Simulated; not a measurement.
Reactions of `FC([SiH3])C(F)Cl`.

Program: an electronic-structure code. Geometries: PBE0-D4/def2-TZVP. ΔE: electronic, gas phase. CBS: MP2 limit from def2 TZ/QZ plus the TZ coupled-cluster correction, frozen cores. This one scheme is used for every species, atoms too. Open shells (•) are unrestricted, without spin–orbit coupling. Spin–orbit coupling would lower the free atoms: a little for C, Cl, F, Si. Bonds to Br, Ga are less sure, by a few kJ/mol each and by 10 to 20 or more in all where they break to atoms, as the def2 sets lack core-valence functions. Scalar relativity is left out up to krypton. Each species was taken in one conformer, which may not be the lowest. Close contacts that the SMILES don't draw, and that count in the energies: Ga···F 2.17 Å in `FC([SiH3])[O][GaH][Br]`.

(1) Order these by ΔE at CCSD(T)/CBS, lowest first. (Estimate.)
A. `F[C@@H]([SiH3])[C@@H](F)Cl` → 2 C• + Cl• + 2 F• + 5 H• + Si•
B. `F[C@@H]([SiH3])[C@@H](F)Cl` + H₂ → `FC(Cl)C[SiH3]` + H–F
C. `F[C@@H]([SiH3])[C@@H](F)Cl` + `OC(O)(O)O` → `OC(O)(O)O[SiH3]` + `FCC(F)Cl`
D. `F[C@@H]([SiH3])[C@@H](F)Cl` + `[OH][GaH][Br]` → `FC([SiH3])[O][GaH][Br]` + `FCCl`
E. `F[C@@H]([SiH3])[C@@H](F)Cl` + `FC(F)F` → `FC(Cl)C(F)(F)F` + `FC[SiH3]`
F. `F[C@@H]([SiH3])[C@@H](F)Cl` + `N[SiH3]` → `[SiH3]N[SiH3]` + `FCC(F)Cl`
G. `F[C@@H]([SiH3])[C@@H](F)Cl` → `FC[SiH](F)CCl`

Largest T1 diagnostic: 0.013, for `FC([SiH3])[O][GaH][Br]`.

## Answers

(1) G (-58.2 kcal/mol), B (-32.8 kcal/mol), C (-26.1 kcal/mol), F (-20.0 kcal/mol), E (+3.9 kcal/mol), D (+7.1 kcal/mol), A (+910.3 kcal/mol).

Wall-clock times of runs on species here (2 to 12 atoms): PBE0-D4/def2-TZVP relaxation (15 runs), 0.15 to 63 s each on 2 to 4 threads, plus one NVIDIA H100 GPU for one of the runs; PBE0-D4/def2-TZVP vibrational analysis (13 runs), 0.15 s to 3 min each on 2 to 4 threads, plus one NVIDIA H100 GPU for one of the runs. They ran on various AMD EPYC, Arm Neoverse and Intel Xeon processors (where recorded). Some hosts and some GPUs were shared, so the times are rough. The program was a development build.
